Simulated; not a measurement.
Species: H5BO, charge 0, singlet. H5BO (SMILES B.O).
B3LYP-D3(BJ)/def2-TZVP minimum from the program:
```xyz
7

B      0.8748     0.0604     0.3811
H      1.2397    -1.0819     0.3900
H      1.4035     0.7724    -0.4341
H      0.6643     0.5598     1.4508
O     -0.7323    -0.1051    -0.2346
H     -0.6919    -0.4830    -1.1230
H     -1.1316     0.7714    -0.3124
```
Charge 0, spin multiplicity 1.

Total energies in hartree. Radicals and triplets start from unrestricted determinants; spin-orbit coupling is neglected. Correlated methods leave the cores frozen. No relativity. Where a partner has so few electrons that a lower coupled-cluster level is exact, that level stands in.

```tsv
species	HF/cc-pVTZ	CCSD(T)/cc-pVTZ	HF/cc-pVQZ	CCSD(T)/cc-pVQZ	CCSDT(Q)/cc-pVTZ
1: H5BO (SMILES B.O)	-102.46862	-102.89673	-102.47667	-102.92948	-102.89767
2: B (doublet)	-24.53207	-24.59810	-24.53297	-24.60084	-24.59852
3: H (doublet)	-0.49981	-0.49981	-0.49995	-0.49995	-0.49981
4: O (triplet)	-74.81176	-74.97396	-74.81729	-74.99357	-74.97430
```

Work out the atomisation energy (electronic, to ground-state atoms) in kcal/mol: take Hartree-Fock from cc-pVQZ, extrapolate the CCSD(T) correlation energy as X^-3 (X = 3, 4), and add CCSDT(Q) - CCSD(T) in cc-pVTZ. 1 hartree = 627.51 kcal/mol.


Species 1: correlation (64·(-0.45281) - 27·(-0.42811))/37 = -0.47083; step -0.00094; E1 = -102.47667 + (-0.47083) + (-0.00094) = -102.94844
Species 2: correlation (64·(-0.06787) - 27·(-0.06603))/37 = -0.06921; step -0.00042; E2 = -24.53297 + (-0.06921) + (-0.00042) = -24.60260
Species 3: correlation (64·(0.00000) - 27·(0.00000))/37 = 0.00000; step +0.00000; E3 = -0.49995 + (0.00000) + (+0.00000) = -0.49995
Species 4: correlation (64·(-0.17628) - 27·(-0.16220))/37 = -0.18655; step -0.00034; E4 = -74.81729 + (-0.18655) + (-0.00034) = -75.00418
-1·E1 +1·E2 +5·E3 +1·E4 = 0.84191 hartree = 528.3 kcal/mol.
